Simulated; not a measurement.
**MP2, SCS-MP2 and SOS-MP2 from spin components**

System: C2H11NSSi2, singlet, at a GFN2-xTB geometry. Level: MP2/def2-SV(P). Sums are taken with unrounded values, so a last digit can differ.

Here is a job for the program.
Input:
```yaml
crystal:
  periodic: [false, false, false]
  atoms:
    - {symbol: Si, position_ang: [2.90866686, -0.02452462, -0.14175097]}
    - {symbol: S, position_ang: [0.97855680, 0.81886011, -0.47858307]}
    - {symbol: Si, position_ang: [-0.29358813, -0.64341779, 0.44795049]}
    - {symbol: N, position_ang: [-1.89085089, -0.20746961, 0.03967265]}
    - {symbol: C, position_ang: [-2.97213255, -1.08165095, 0.41281191]}
    - {symbol: C, position_ang: [-2.33223893, 1.13826968, -0.24184488]}
    - {symbol: H, position_ang: [2.96009517, -1.34519039, -0.75630616]}
    - {symbol: H, position_ang: [3.12976765, -0.13288664, 1.29524704]}
    - {symbol: H, position_ang: [3.80328636, 0.92686424, -0.77512114]}
    - {symbol: H, position_ang: [-0.02614879, -1.95783863, -0.13243581]}
    - {symbol: H, position_ang: [0.05262724, -0.65036791, 1.87659854]}
    - {symbol: H, position_ang: [-2.59980002, -2.09417092, 0.53938651]}
    - {symbol: H, position_ang: [-3.73752878, -1.08067620, -0.36737885]}
    - {symbol: H, position_ang: [-3.43999856, -0.76454413, 1.35187347]}
    - {symbol: H, position_ang: [-1.48084490, 1.74613640, -0.53395322]}
    - {symbol: H, position_ang: [-2.81285709, 1.59253281, 0.63156947]}
    - {symbol: H, position_ang: [-3.05442406, 1.12214843, -1.06245453]}
basis:
  gaussian:
    orbitals: def2-SV_P_.json
magnetization: {spin_polarized: false}
correlation: {method: mp2}
```
The basis file holds def2-SV(P) in the JSON format of the Basis Set Exchange.

It gave an SCF energy of -1111.605465 Eh, a same-spin correlation energy of -0.164858 Eh and an opposite-spin one of -0.535488 Eh.

**Question.** Work out the MP2, SCS-MP2 (6/5 and 1/3) and SOS-MP2 (1.3 and 0) correlation and total energies.

**Answer.** MP2: -0.535488 + (-0.164858) = -0.700346 Eh, total -1112.305811 Eh, as the program printed. SCS-MP2: 1.2 × (-0.535488) + (-0.164858)/3 = -0.697538 Eh, total -1112.303003 Eh. SOS-MP2: 1.3 × (-0.535488) = -0.696134 Eh, total -1112.301600 Eh. Opposite spins carry 76 % of the MP2 correlation; same-spin pairs are already kept apart by exchange.
